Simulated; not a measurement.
Two structures of CH₅ClFGa, closed shell, reached by relaxing down either side of one saddle point (PBE0-D4/def2-TZVP). Energies are electronic, without zero-point energy. Program: an electronic-structure code. Basis: def2-TZVPP and def2-QZVPP. Cores are frozen in the correlated methods. Filled d shells of the heavier atoms are correlated. The def2 sets are not built for correlating such inner shells, so the correlated values are less sure here. Extrapolation: Hartree–Fock as exp(−7.88 √X), correlation as X^−2.97. First:

| atom | x (Å) | y (Å) | z (Å) |
| --- | --- | --- | --- |
| Ga1 | -0.6678 | 0.5121 | 0.2322 |
| F2 | -0.1591 | 2.1451 | 0.6212 |
| C3 | 0.3308 | -1.0414 | 0.8254 |
| Cl4 | -2.5410 | 0.4731 | -0.7935 |
| H5 | 0.8373 | 1.2877 | -1.6893 |
| H6 | 0.6561 | 0.6427 | -2.0282 |
| H7 | 1.3660 | -0.7661 | 1.0254 |
| H8 | -0.1159 | -1.4317 | 1.7417 |
| H9 | 0.2935 | -1.8215 | 0.0649 |

Second:

```
9
angstrom
Ga -0.0697 -0.0443 -0.8081
F 0.4636 2.0392 -0.0698
C 0.3569 -1.1296 0.7527
Cl -2.0785 0.9337 -0.6698
H -0.4736 2.1915 -0.1195
H 0.5048 0.0481 -2.2500
H 1.4334 -1.2846 0.8419
H -0.0138 -0.6471 1.6576
H -0.1233 -2.1070 0.6648
```

Q: Which bonds change from the first to the second?

A: CH₃ClFGa ([CH3][Ga]([F])[Cl]) + H₂ → CH₄ClGa ([CH3][GaH][Cl]) + HF; bonds formed: Ga1–H6, F2–H5; bonds broken: Ga1–F2, H5–H6.

Q: Give the saddle point's structure and its height above each. (To be estimated.)

A: The calculation gives: 27.45 kcal/mol above the first and 17.79 kcal/mol above the second (CCSD(T) at an estimated basis limit (MP2 extrapolated from triple and quadruple zeta, plus CCSD(T) − MP2 in triple zeta)).
Ga1  (-0.464, 0.242, -0.333)
F2  (0.209, 2.083, 0.065)
C3  (0.341, -1.124, 0.786)
Cl4  (-2.532, 0.398, -0.854)
H5  (0.505, 1.665, -0.996)
H6  (0.475, 0.891, -1.683)
H7  (1.418, -0.969, 0.857)
H8  (-0.095, -1.071, 1.785)
H9  (0.143, -2.114, 0.374)
(Å)

T1 diagnostic: at most 0.013.

Labels in which every atom is bracketed show which atoms are joined, not bond orders.

For scale, one of the runs: CCSD(T)/def2-TZVPP, 222 basis functions, launched by `dft run in.yaml --threads 4 --pin off --events-out ev --progress --plain --max-ram 9574MiB`. The run took 100 s on 4 CPU threads of an Arm Neoverse V2 (shared host), with 3.5 GiB of host memory at its peak.
